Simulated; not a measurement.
Fm+, 99 electrons, occupied as [Rn] 5f11.5 7s1 7p0.5 (fractional occupations, a model configuration). Method: Dirac Kohn-Sham, LDA (Slater exchange, Perdew-Wang correlation), spin-unpolarised, spherical densities, point nucleus; open shells fill j = l - 1/2 first; computed with a radial shooting solver on a logarithmic mesh with Libxc functionals.

Unscreened Slater integrals over Kohn-Sham orbitals (eV). Large and small components are both included. Empty in this configuration: 7p3/2.

integral,value
"F0(7p1/2,7p1/2)",5.9452
"F0(7p1/2,7s1/2)",6.5000
"G1(7p1/2,7s1/2)",4.1974
"F0(7p1/2,5f7/2)",7.6282
"G4(7p1/2,5f7/2)",0.30181
"F0(7p1/2,5f5/2)",7.6451
"G2(7p1/2,5f5/2)",0.32039
"F0(7p1/2,7p3/2)",5.4497
"G2(7p1/2,7p3/2)",2.7749
"F0(7s1/2,7s1/2)",7.3253
"F0(7s1/2,5f7/2)",9.2636
"G3(7s1/2,5f7/2)",0.53420
"F0(7s1/2,5f5/2)",9.2913
"G3(7s1/2,5f5/2)",0.49385
"F0(7s1/2,7p3/2)",5.8241
"G1(7s1/2,7p3/2)",2.8384
"F0(5f7/2,5f7/2)",22.319
"F2(5f7/2,5f7/2)",10.917
"F4(5f7/2,5f7/2)",7.0882
"F6(5f7/2,5f7/2)",5.1920
"F0(5f7/2,5f5/2)",22.701
"F2(5f7/2,5f5/2)",11.122
"F4(5f7/2,5f5/2)",7.2286
"G2(5f7/2,5f5/2)",11.103
"G4(5f7/2,5f5/2)",7.2186
"G6(5f7/2,5f5/2)",5.2909
"F0(5f7/2,7p3/2)",6.5991
"F2(5f7/2,7p3/2)",0.95801
"G2(5f7/2,7p3/2)",0.25547
"G4(5f7/2,7p3/2)",0.22515
"F0(5f5/2,5f5/2)",23.100
"F2(5f5/2,5f5/2)",11.348
"F4(5f5/2,5f5/2)",7.3857
"F0(5f5/2,7p3/2)",6.6118
"F2(5f5/2,7p3/2)",0.92154
"G2(5f5/2,7p3/2)",0.24320
"G4(5f5/2,7p3/2)",0.21430
"F0(7p3/2,7p3/2)",5.0922
"F2(7p3/2,7p3/2)",2.8035

The run behind this took 0.26 s (wall time) on one thread (processor not recorded).
